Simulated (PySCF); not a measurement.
Calculation: PySCF with PBE-D3(BJ)/def2-TZVP // r2SCAN-D4/def2-SVP. Gas-phase values, no solvent. One relaxed conformer stands for a flexible species; it need not be the lowest. 

Reference species: [W(NH2)6] (neutral, multiplicity 1).

```json
{
 "charge on the central atom (Mulliken)": "0.83 e",
 "mean_distance_from_the_central_atom_to_its_bonded_neighbours": "2.011 Å",
 "coordination_number": "6",
 "LUMO": "-1.75 eV"
}
```

After one change: the charge on the central atom (Mulliken) increases by 0.27 e; the mean distance from the central atom to its bonded neighbours rises by 0.025 Å; the coordination number is nearly the same; the LUMO decreases by 0.39 eV.

Task: Which change was made? The new species is one of these.
(A) [W(NH2)(CH3)5]
(B) [W(NH2)5(CH3)]
(C) [W(CH3)6]
(D) [W(NH2)3(CH3)3]

Result: B, [W(NH2)5(CH3)]
